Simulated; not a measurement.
Two structures of C₂H₈OSi, closed shell, reached by relaxing down either side of one saddle point (PBE0-D4/def2-TZVP). Energies are electronic, without zero-point energy. Basis: def2-TZVPP and def2-QZVPP; cores frozen in the correlated methods. Extrapolation: Hartree–Fock as exp(−7.88 √X), correlation as X^−2.97. First:

```csv
atom,x (Å),y (Å),z (Å)
Si1,-0.0978,-0.0683,-0.5269
C2,0.8191,1.3361,0.2920
O3,0.9479,-1.1818,-1.1654
H4,1.5173,-0.8964,-1.8801
H5,-0.9474,0.5042,-1.6159
C6,-1.1515,-1.0021,0.6853
H7,0.1162,2.0604,0.7137
H8,1.4554,0.9694,1.1018
H9,1.4530,1.8699,-0.4212
H10,-1.8914,-0.3426,1.1462
H11,-0.5368,-1.4319,1.4803
H12,-1.6838,-1.8171,0.1900
```

Second:

```
12
angstrom
Si -0.6347 -0.8161 -1.0881
C 1.3599 1.4119 0.2164
O 0.4372 -1.5559 -1.8679
H 1.6874 0.6133 -0.4521
H -1.4204 0.3015 -1.6793
C -1.2002 -1.1986 0.6294
H 0.3820 1.7919 -0.0875
H 1.3107 1.0413 1.2399
H 2.0774 2.2301 0.1608
H -1.2498 -0.2840 1.2264
H -0.5379 -1.9186 1.1102
H -2.2116 -1.6168 0.5919
```

Q: Which bonds change from the first to the second?

A: C₂H₈OSi (C[SiH](C)O) → CH₄OSi ([CH3][SiH][O]) + CH₄; bonds formed: C2–H4; bonds broken: Si1–C2, O3–H4.

Q: Give the saddle point's structure and its height above each. (To be estimated.)

A: The calculation gives: 2.958 eV above the first and 1.195 eV above the second (CCSD(T) at an estimated basis limit (MP2 extrapolated from triple and quadruple zeta, plus CCSD(T) − MP2 in triple zeta)).
```xyz
12
angstrom
Si -0.2867 -0.3080 -0.7837
C 1.0610 1.0858 0.0951
O 0.8847 -1.0205 -1.5452
H 1.3143 0.0853 -0.7376
H -1.2336 0.5847 -1.5104
C -1.1402 -1.0414 0.6864
H 0.1910 1.7546 0.1392
H 1.3529 0.8000 1.1037
H 1.8444 1.6873 -0.3736
H -1.7075 -0.2944 1.2469
H -0.4314 -1.5377 1.3515
H -1.8488 -1.7957 0.3277
```

No T1 diagnostic of these runs exceeds 0.017.

Labels in which every atom is bracketed show which atoms are joined, not bond orders.

For scale, one of the runs: CCSD(T)/def2-TZVPP, 247 basis functions, launched by `dft run in.yaml --threads 4 --pin off --events-out ev --progress --plain --max-ram 9574MiB`. Time: 110 s of wall clock on 4 CPU threads of an Arm Neoverse V1; the host was shared. Peak host memory: 5.1 GiB.
